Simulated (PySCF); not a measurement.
A side-by-side comparison of computed properties.

First species: C₈H₁₂O₂.
Atom-mapped SMILES: `[CH3:1][O:2][C:3]1=[CH:4][C:5]([CH2:6][OH:7])=[CH:8][CH2:9][CH2:10]1` (hydrogens: H11, H12, H13 on C1; H14 on C4; H15, H16 on C6; H17 on O7; H18 on C8; H19, H20 on C9; H21, H22 on C10)

Cartesian coordinates in Å at the GFN2-xTB level; atoms count from 1:
```
atom  x, y, z in Å
C1    -3.063   -1.023    0.447
O2    -2.516    0.256    0.241
C3    -1.166    0.361    0.125
C4    -0.270   -0.631    0.188
C5     1.148   -0.337    0.049
C6     2.104   -1.433    0.448
O7     3.435   -1.226    0.046
C8     1.550    0.842   -0.428
C9     0.553    1.873   -0.869
C10   -0.716    1.790   -0.026
H11   -4.141   -0.883    0.507
H12   -2.700   -1.465    1.380
H13   -2.828   -1.695   -0.385
H14   -0.551   -1.660    0.346
H15    2.138   -1.512    1.540
H16    1.731   -2.393    0.055
H17    3.441   -1.056   -0.903
H18    2.598    1.073   -0.547
H19    0.981    2.873   -0.796
H20    0.309    1.696   -1.924
H21   -0.524    2.192    0.974
H22   -1.523    2.374   -0.469
```

Second species: C₆H₁₂F₂Si.
SMILES: `CC(C)[C@H]([SiH3])/C(F)=C/F`

Levels: PBE0/pcSseg-1 for dipole moment, HOMO energy, LUMO energy and HOMO–LUMO gap; GFN2-xTB for rotational constant A and rotational constant C. Geometries: GFN2-xTB. Each species is one conformer at its optimised geometry, gas phase, non-relativistic unless stated. Electronic properties by PySCF.

The conformers computed, where there is a choice (atom-mapped SMILES and torsion angles):
- `[CH3:1][O:2][C:3]1=[CH:4][C:5]([CH2:6][OH:7])=[CH:8][CH2:9][CH2:10]1`: C1–O2–C3–C4 0°, C4–C5–C6–O7 167°, H–O7–C6–C5 -53°
- `[CH3:1][CH:2]([CH3:3])[C@H:4]([SiH3:5])/[C:6]([F:7])=[CH:8]/[F:9]`: C1–C2–C4–Si5 -60°, C2–C4–C6–F7 59°

```
             property   column X   column Y
        dipole moment     2.80 D     2.28 D
          HOMO energy   -6.98 eV   -5.75 eV
          LUMO energy    0.34 eV   -0.27 eV
        HOMO–LUMO gap    7.32 eV    5.48 eV
rotational constant A  1.710 GHz  2.338 GHz
rotational constant C  0.702 GHz  0.627 GHz
```

(1) Which column belongs to which species?

(2) How does each property change from the first species to the second?

## Answers

(1) Column X is the second species and column Y the first. The first has 22 atoms and 76 electrons, the second 21 and 80.

(2) dipole moment +0.52 D; HOMO energy -1.23 eV; LUMO energy +0.61 eV; HOMO–LUMO gap +1.84 eV; rotational constant A -0.628 GHz; rotational constant C +0.075 GHz.

On the first: A dipole of 2.28 D is allowed in C1, and pure rotational transitions are dipole-allowed. The dipole equals about 7.6 × 10⁻³⁰ C·m (1 D = 3.33564 × 10⁻³⁰ C·m).

On the second: The dipole matches unit charges of opposite sign 0.58 Å apart (1 e·Å = 4.8032 D).

Of two timed runs behind this (PBE0/pcSseg-1 NMR shielding; inputs of 21 to 22 atoms), the shorter took 45 s of wall time and the longer 2.2 min, on one thread of Arm Neoverse V2 (where recorded). Some hosts were shared with other jobs, which can slow a run.
